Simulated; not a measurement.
Ideal-gas functions of `FC(S)[TeH]` at 600 K and 1 bar, from a frequency run at PBE0-D4/def2-TZVP.

Molar mass 193.7 g/mol, point group C1 (symmetry number 1), electronic degeneracy 1, moments of inertia 87.318, 337.476, 410.382 u Å². Harmonic wavenumbers (cm⁻¹, unscaled): 103, 167, 228, 316, 403, 530, 659, 797, 930, 1036, 1144, 1315, 2162, 2656, 3129.

Use S(trans) = R[1.5 ln M + 2.5 ln T − 1.1517]; rotational temperatures θ = 24.2544 K / I; S(rot) = R[ln(√π/σ · √(T³/θAθBθC)) + 1.5]; for each mode x = 1.438777 ν̃/T, S = R[x/(eˣ − 1) − ln(1 − e⁻ˣ)] and H = RT x/(eˣ − 1); 1 cm⁻¹ = 0.0119627 kJ/mol; R = 8.31446 J/(mol·K).

Task: By hand: the entropy, in J/(mol·K).

Result: Translation 189.1. Rotation: θ = 0.2778, 0.0719, 0.0591 K, giving 125.0. Vibration, mode by mode: 19.96, 15.98, 13.44, 10.82, 8.91, 6.86, 5.32, 4.09, 3.18, 2.60, 2.12, 1.53, 0.29, 0.11, 0.04, in all 95.3. Electronic 0.0. Sum 409.4 J/(mol·K).

Task: By hand: H − E and G − E in kJ/mol, counted from the electronic energy.

Result: Zero-point energy ½ × 15575 × 0.0119627 = 93.2; thermal vibration 29.0; translation, rotation and pV give 4 RT = 20.0. H − E = 142.2 kJ/mol, and G − E = 142.2 − 600 × 409.4/1000 = -103.4 kJ/mol.

Vibration gives 23 % of the entropy, 20.0 J/(mol·K) of it from the mode under 150 cm⁻¹: soft modes count most, and the harmonic formula is weakest for them. The sum counts one conformer and one mirror image; others add a mixing term.

Wall-clock times of runs on this molecule (7 atoms): PBE0-D4/def2-TZVP relaxation, 54 s; PBE0-D4/def2-TZVP vibrational analysis, 2.5 min. They ran on 2 threads of Arm Neoverse V1. The hosts were shared, and the program was a development build.
